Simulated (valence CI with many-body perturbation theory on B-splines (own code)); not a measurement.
Values are calculated unless marked as measured or tabulated.
**Sensitivity of CI+MBPT for Ar11+**

Level of theory: valence CI with perturbative core correlation (CI+MBPT): five valence electrons over a frozen Dirac-Fock core [He], radial functions for each j: 6 s, 6 p, 5 d, 3 f, 1 g, with the one-electron correlation potential Σ1 (screened to all orders), the two-electron term Σ2, the three-electron term Σ3, Breit, model QED; selected single and double excitations, second order for the rest, scaled by the run's own slope (own B-spline code, finite nucleus).

No measured levels were compared; by estimate levels of excited configurations hold to 0.05 to 0.15 % of their energy, terms of the ground configuration to about 0.5 %. Among the levels kept, up to 2400 cm⁻¹ of a level comes from second order outside the variational space, and about a tenth of that is noise between levels of different J, which matters for small intervals.

The reference run has the lowest level 2s²2p³ ⁴S°_3/2 and an ionisation energy of 618.611 eV. Its largest variational space holds 12065 state functions.

Changed runs:
A. hole-hole ladder in Σ2 on → off
B. correlating orbitals by l 3 3 3 2 1 → 6 6 1 3 3
C. cutoff of virtual states (hartree) 648 → 14000
D. closed core [He] → [He] 2s1 (bad on purpose)

Excitation energies of the reference run in cm⁻¹, and shifts in cm⁻¹:

| Level | Reference | A | B | C |
| --- | --- | --- | --- | --- |
| 2s²2p³ ²D°_3/2 | 95381 | +3.0 | +162 | -0.2 |
| 2s²2p³ ²D°_5/2 | 98698 | -0.3 | +159 | +1.5 |
| 2s²2p³ ²P°_1/2 | 149873 | +46 | +206 | +4.8 |
| 2s²2p³ ²P°_3/2 | 154725 | +42 | +205 | +7.1 |
| 2s2p⁴ ⁴P_5/2 | 446161 | -44 | +45 | +93 |
| 2s2p⁴ ⁴P_3/2 | 458327 | -44 | +51 | +96 |
| 2s2p⁴ ⁴P_1/2 | 464285 | -44 | +53 | +97 |
| 2s2p⁴ ²D_3/2 | 614669 | -44 | +337 | +97 |
| 2s2p⁴ ²D_5/2 | 615292 | -44 | +329 | +97 |
| 2s2p⁴ ²S_1/2 | 716474 | +46 | +406 | +97 |
| 2s2p⁴ ²P_3/2 | 746832 | -44 | +451 | +99 |
| 2s2p⁴ ²P_1/2 | 762908 | -38 | +455 | +103 |
| Ionisation energy (eV) | 618.611 | -0.00048 | -0.036 | +0.006 |

Run D: It gave no result: the perturbation theory needs a core of closed shells. The program said: "the core must hold closed shells only".

Timing: 4 of the runs behind this took 27 to 33 s of wall time each, on one thread of Arm Neoverse V1. The hosts were shared with other jobs.
